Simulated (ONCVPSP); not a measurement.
**Building the ONCV potential for Pm (Z = 61) (PBE, scalar-relativistic).**

```json
{
  "Element": "promethium (Pm)",
  "Generator": "ONCVPSP 4.0.1",
  "Type": "optimised norm-conserving Vanderbilt (ONCV)",
  "Functional": "PBE",
  "Relativity": "scalar-relativistic",
  "Frozen core": "[Kr] 4d10 4f4",
  "Valence charge": "11",
  "Reference configuration": "5s2 5p6 5d1 6s1.5 6p0.5",
  "Partial waves": "5s+6s: rc 2.45 bohr, ncon 3, nbas 7, qcut 6.1 1/bohr, 3 projectors, debl 2.4 Ha; 5p+6p: rc 0.65 bohr, ncon 4, nbas 8, qcut 16.6 1/bohr, 2 projectors; 5d: rc 3.30 bohr, ncon 3, nbas 8, qcut 4.8 1/bohr, 2 projectors, debl 0.7 Ha",
  "Local potential": "polynomial inside 0.55 bohr (lpopt 5, dvloc0 3 Ha)",
  "Core correction": "Teter function fitted to the true core (icmod 2), fcfact 0.45"
}
```

Task: Does this generation succeed?

Result: No. ONCVPSP 4.0.1 stopped with "oncvpsp: lschvkbb ERROR 2 1 100": the bound-state solver with the separable projectors failed. The 5p radius of 0.65 bohr lies inside the outermost node of the all-electron wave at 0.75 bohr.

Run time: the ONCVPSP run behind this lasted 3.3 s of wall time on one thread (processor not recorded).
